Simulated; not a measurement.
Program: an electronic-structure code. Geometries: PBE0-D4/def2-TZVP. ΔE: electronic, gas phase. CBS: MP2 limit from def2 TZ/QZ plus the TZ coupled-cluster correction, frozen cores. This one scheme is used for every species. Double bonds are as drawn, so ΔE can hold a change between cis and trans. DFT in def2-TZVPP. B3LYP here is the variant with VWN-RPA as its local correlation; programs differ in this. For Se outer-core shells are correlated without core-valence functions, which leaves a few kJ/mol of doubt a bond. Scalar relativity is left out up to krypton. Each species was taken in one conformer, which may not be the lowest.

Reaction (substitution at a C–N bond): `C/C=C(\N)F` + H₂Se → `C/C=C(\F)[SeH]` + NH₃

```tsv
level	ΔE (kJ/mol)	difference from CCSD(T)/CBS
B3LYP-D4	9.9	7.3
ωB97M-V	10.7	8.1
PBE	10.1	7.5
B3LYP	13.2	10.6
HF/def2-TZVPP	22.5	19.9
SCS-MP2/def2-TZVPP	1.7	-0.9
CCSD(T)/def2-TZVPP	4.1	1.5
MP2/def2-QZVPP	-0.6	-3.2
MP2/CBS(def2)	-1.2	-3.8
CCSD/CBS(def2)	5.8	3.2
CCSD(T)/CBS	2.6	0
```

Largest T1 diagnostic among the species: 0.011.

In def2-TZVPP, CCSD(T) changes the Hartree–Fock value by −18.4 kJ/mol (the triples alone add −3.2 kJ/mol) and MP2 changes it by −22.2 kJ/mol. The D4 term adds −3.2 kJ/mol with B3LYP and −1.7 kJ/mol with PBE0; it sums over pairs of atoms, weighted by their polarisabilities, and B3LYP, whose exchange is more repulsive, gets the larger term.

CCSD(T)/CBS has its own doubt, a few kJ/mol and more with outer-core shells, so smaller differences from it don't rank the levels.

Wall times of runs on species here (3 to 11 atoms): PBE0-D4/def2-TZVPP single point (4 runs), 0.46 to 2.9 s each on 2 to 4 threads; wB97M-V/def2-TZVPP single point (4 runs), 1.8 to 11 s each on 2 to 4 threads; CCSD(T)/def2-QZVPP single point (2 runs), 7.5 to 10 s each on 2 threads; CCSD(T)/def2-TZVPP single point (4 runs), 1.4 s to 3.8 min each on 2 to 4 threads. They ran on AMD EPYC 7R13 or Arm Neoverse V2 (where recorded). Some hosts were shared with other jobs. The program was a development build.
